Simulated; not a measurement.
Charge is removed step by step from the 6p down level of Sg, starting from [Hg] 5f14 6p(up 3, down 3) 6d4 7s2. Method: scalar-relativistic Kohn-Sham, r2SCAN, spin-polarised, spherical densities, finite nucleus; open shells are filled with parallel spins first (spin-orbit coupling, left out, can overturn this in heavy ions); meta-GGA in the generalised Kohn-Sham scheme; Fermi nuclear charge, rms radius 5.97 fm (estimated from 0.836 A^(1/3) + 0.57 fm); computed with a radial shooting solver on a logarithmic mesh with Libxc functionals.

removed (e)  E - E(0) (eV)  eigenvalue (eV)  E minus straight line (eV)
0                    0.000          -39.937                       0.000
0.1                  4.032          -40.853                      -0.440
0.2                  8.157          -41.791                      -0.788
0.3                 12.376          -42.750                      -1.041
0.4                 16.692          -43.730                      -1.197
0.5                 21.107          -44.727                      -1.254
0.6                 25.623          -45.742                      -1.211
0.7                 30.241          -46.773                      -1.065
0.8                 34.962          -47.820                      -0.816
0.9                 39.789          -48.881                      -0.461
1                   44.723          -49.956                       0.000

Removing the whole electron costs 44.723 eV by Delta-SCF, against 39.937 eV from minus the eigenvalue at the starting occupation. Slater's transition state (half an electron removed) gives 44.727 eV. Integrating minus the eigenvalue over the occupation (Janak's theorem) gives 44.800 eV. In this scalar-relativistic scheme the density is built from large components alone, so the theorem holds only approximately. The mean slope of the eigenvalue, de/dn, is 10.0 eV per electron.

Time and hardware: 11 timed runs behind this took 0.35 to 0.4 s of wall time each (median 0.36 s), on one thread (processor not recorded).
